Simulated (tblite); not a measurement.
Parent: `[CH3:1][C:2]([CH3:3])=[C:4]([CH:5]=[O:6])[CH2:7][SiH2:8][Cl:9]` with C2–C4–C5–O6 -179°, C2–C4–C7–Si8 176°, C4–C7–Si8–Cl9 -177°, C6H11ClOSi.

Computed geometry: GFN2-xTB, gas phase. One conformer each, not checked by frequencies here.

```csv
coordinate of the parent,value
C1–C2,1.492 Å
C2–C3,1.494 Å
C2=C4,1.356 Å
C4–C5,1.437 Å
C5=O6,1.220 Å
C4–C7,1.497 Å
C7–Si8,1.915 Å
Si8–Cl9,2.080 Å
C1–C2–C3,114.5°
C1–C2–C4,125.9°
C3–C2–C4,119.6°
C2–C4–C5,123.8°
C2–C4–C7,122.1°
C5–C4–C7,114.1°
C4–C5–O6,122.7°
C4–C7–Si8,114.0°
C7–Si8–Cl9,99.0°
```

Task: How does the shared frame change in `[CH3:1][C:2]([CH3:3])=[C:4]([CH:5]=[O:6])[O:7][CH2:8][SiH2:9][Cl:10]` with C2–C4–C5–O6 -6°, C2–C4–O7–C8 111°, C4–O7–C8–Si9 -176°, O7–C8–Si9–Cl10 67°, C6H11ClO2Si? Atoms pair as C1 = C1, C2 = C2, C3 = C3, C4 = C4, C5 = C5, O6 = O6 (parent first).

Result: 
| parent | relative | value in the relative | change |
| --- | --- | --- | --- |
| C1–C2 | C1–C2 | 1.490 Å | -0.002 |
| C2–C3 | C2–C3 | 1.491 Å | -0.003 |
| C2=C4 | C2=C4 | 1.353 Å | -0.003 |
| C4–C5 | C4–C5 | 1.455 Å | +0.018 |
| C5=O6 | C5=O6 | 1.210 Å | -0.010 |
| C1–C2–C3 | C1–C2–C3 | 116.7° | +2.2 |
| C1–C2–C4 | C1–C2–C4 | 121.9° | -4.0 |
| C3–C2–C4 | C3–C2–C4 | 121.4° | +1.8 |
| C2–C4–C5 | C2–C4–C5 | 124.3° | +0.5 |
| C4–C5–O6 | C4–C5–O6 | 126.7° | +4.0 |

Of the parent's bonds, C4–C5 changes most (+0.018 Å). Bonds of the relative outside the shared frame: C4–O7 1.390, O7–C8 1.423, C8–Si9 1.909, Si9–Cl10 2.004 Å.

Task: How does the shared frame change in `[CH3:1][C:2]([CH3:3])=[C:4]([CH:5]=[O:6])[CH2:7][SiH2:8][F:9]` with C2–C4–C5–O6 -170°, C2–C4–C7–Si8 97°, C4–C7–Si8–F9 -72°, C6H11FOSi? Atoms pair as C1 = C3, C2 = C2, C3 = C1, C4 = C4, C5 = C5, O6 = O6, C7 = C7, Si8 = Si8 (parent first).

Result: 
| parent | relative | value in the relative | change |
| --- | --- | --- | --- |
| C1–C2 | C3–C2 | 1.495 Å | +0.003 |
| C2–C3 | C2–C1 | 1.500 Å | +0.006 |
| C2=C4 | C2=C4 | 1.350 Å | -0.006 |
| C4–C5 | C4–C5 | 1.457 Å | +0.020 |
| C5=O6 | C5=O6 | 1.212 Å | -0.008 |
| C4–C7 | C4–C7 | 1.502 Å | +0.005 |
| C7–Si8 | C7–Si8 | 1.904 Å | -0.011 |
| C1–C2–C3 | C3–C2–C1 | 113.7° | -0.8 |
| C1–C2–C4 | C3–C2–C4 | 125.5° | -0.4 |
| C3–C2–C4 | C1–C2–C4 | 120.7° | +1.1 |
| C2–C4–C5 | C2–C4–C5 | 123.9° | +0.1 |
| C2–C4–C7 | C2–C4–C7 | 123.0° | +0.9 |
| C5–C4–C7 | C5–C4–C7 | 113.0° | -1.1 |
| C4–C5–O6 | C4–C5–O6 | 123.9° | +1.2 |
| C4–C7–Si8 | C4–C7–Si8 | 111.3° | -2.7 |

Of the parent's bonds, C4–C5 changes most (+0.020 Å). Bonds of the relative outside the shared frame: Si8–F9 1.622 Å.

Cost: 3 timed runs behind this (GFN2-xTB geometry optimisation; inputs of 20 to 21 atoms) took 1.2 to 2.3 s of wall time each, on one thread of Arm Neoverse V1 or Intel Xeon at 2.7 GHz. The hosts were shared with other jobs, which can slow a run.
